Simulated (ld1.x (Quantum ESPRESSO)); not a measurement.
Pseudopotential generation for carbon (C): ultrasoft, PBE, non-relativistic.

| Item | Value |
| --- | --- |
| Element | carbon (C) |
| Generator | ld1.x (Quantum ESPRESSO) 7.5 |
| Type | ultrasoft |
| Functional | PBE |
| Relativity | non-relativistic |
| Frozen core | [He] |
| Valence charge | 4 |
| Reference configuration | 2s1 2p3 |
| Partial waves | 2s (bound): rcut 0.95, rcutus 1.20 bohr; 2s channel at 1.75 Ry: rcut 0.95, rcutus 1.20 bohr; 2p (bound): rcut 1.70, rcutus 2.00 bohr; 2p channel at 0.65 Ry: rcut 1.70, rcutus 2.00 bohr |
| Local potential | all-electron potential smoothed inside 1.65 bohr (lloc = -1) |
| Core correction | a·sin(br)/r model core inside 0.85 bohr |
| Augmentation charge | PSQ, inside the norm-conserving radii |

Problem. Estimate the cutoffs (Ry, on a coarse ladder) from which the occupation-weighted sum of valence levels, in a spherical-Bessel basis at the reference potential, stays within 10 and 1 mRy of its value at 400 Ry.

Solution. 15 Ry and 21 Ry.

Problem. What does a ghost test show?

Solution. No extra level below or beside the all-electron valence levels (s, p, d, f tested).

Problem. Is the overlap operator S = 1 + Σ q|β⟩⟨β| positive definite (Bessel basis up to 400 Ry)?

Solution. Yes: its lowest eigenvalue is 0.50 (s channel).

Its largest configuration-test error is +21 meV (2s2 2p2). Test run stopped at test 2 of 7 (negative rho).

The run behind this took 0.42 s on one thread (processor not recorded).
